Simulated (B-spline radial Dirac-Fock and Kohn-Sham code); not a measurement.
# Binding energies of Sr²⁺

System: strontium as Sr²⁺, configuration [Ar] 3d10 4s2 4p6, inside a Watson sphere of charge -2 and radius 2.4 Å (a model of the Madelung potential; inside it an electron's potential energy is raised by 12.0 eV); nuclear rms radius 4.224 fm (A = 88).

The computed values come from a radial atomic solver: Dirac-Fock (average of configuration) total-energy differences with a finite nucleus, the Breit interaction including its frequency dependence, and self-energy and vacuum-polarisation corrections. Correlation energy is missing from these numbers. Energies are counted from the vacuum level.

All terms are in eV, carry their sign (relaxation lowers the binding energy) and add up to the binding energy; ⟨r⟩ is the mean radius of the orbital in the initial state.

| subshell | −ε (Koopmans) | relaxation | Gaunt | retardation | QED | binding energy | ⟨r⟩ (bohr) |
| --- | --- | --- | --- | --- | --- | --- | --- |
| K | 16209.4 | -53.80 | -28.29 | 2.01 | -12.95 | 16116.4 | 0.039 |
| L1 | 2264.1 | -26.52 | -2.17 | 0.08 | -1.46 | 2234.0 | 0.172 |
| L2 | 2052.7 | -29.18 | -4.04 | 0.43 | 0.16 | 2020.1 | 0.148 |
| L3 | 1983.7 | -28.59 | -2.86 | 0.49 | 0.01 | 1952.8 | 0.152 |
| M1 | 381.4 | -8.02 | -0.22 | 0.00 | -0.25 | 372.9 | 0.489 |
| M2 | 303.0 | -8.13 | -0.48 | 0.05 | 0.03 | 294.5 | 0.489 |
| M3 | 292.0 | -7.89 | -0.29 | 0.06 | 0.01 | 283.9 | 0.499 |
| M4 | 154.7 | -8.51 | -0.04 | -0.01 | 0.03 | 146.2 | 0.494 |
| M5 | 152.8 | -8.42 | 0.04 | -0.01 | 0.02 | 144.4 | 0.498 |
| N1 | 54.25 | -0.98 | -0.02 | 0.00 | -0.03 | 53.22 | 1.366 |
| N2 | 31.91 | -0.86 | -0.04 | 0.00 | 0.01 | 31.02 | 1.535 |
| N3 | 30.64 | -0.82 | -0.02 | 0.00 | 0.00 | 29.81 | 1.565 |

For the deepest level, K (1s), the Breit terms make up -0.163 % of the binding energy, QED -0.080 % and orbital relaxation -0.334 %.

Spin-orbit splittings: 2p 67.27 eV, 3p 10.61 eV, 3d 1.75 eV, 4p 1.21 eV.
